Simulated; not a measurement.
Several starts with the same atoms were relaxed. H9Si4, drawn as [SiH2][SiH]([SiH3])[SiH3]. Multiplicity 2 throughout.

Atoms are numbered as in this geometry, which each start damages in one way:

```xyz
13

Si     0.0612     2.4353     0.1461
Si    -0.0099     0.2321    -0.4867
Si    -1.8381    -1.0913     0.1223
Si     2.0113    -0.8178    -0.0125
H     -0.6829     3.4865    -0.5562
H     -0.1160     2.7723     1.5628
H     -0.0819     0.3481    -1.9677
H     -2.4151    -1.8997    -0.9563
H     -2.9261    -0.2465     0.6299
H     -1.4844    -2.0136     1.2063
H      1.8274    -2.1645     0.5345
H      2.8596    -0.9713    -1.1954
H      2.7950    -0.0695     0.9730
```
Charge 0, spin multiplicity 2.

Method: B3LYP (VWN5)/def2-TZVP, unrestricted as run.

|  | start | first stationary point | final structure | point group | ΔE (kcal/mol) |
|---|---|---|---|---|---|
| A | bond Si2-Si3 stretched by 0.5 A | minimum | same bonds | C1 | 0.0 |
| B | all coordinates scaled by 0.88 | minimum | same bonds | C1 | 0.0 |
| C | all coordinates scaled by 1.25 | minimum | same bonds | C1 | 0.0 |
| D | bond Si4-H11 stretched by 1.4 A | minimum | same bonds | C1 | 0.0 |

ΔE is the electronic energy of the final structure above the lowest one found. Bonds are judged by distance (1.2 times the sum of covalent radii, 1.32 for bridging hydrogen, 1.5 where pieces are held stiffly; atoms across a flat four-ring of two O, N, S or halogen bridges, and doubly bridged s-block atoms, are not joined). A few starts can't show that the lowest structure is among them.
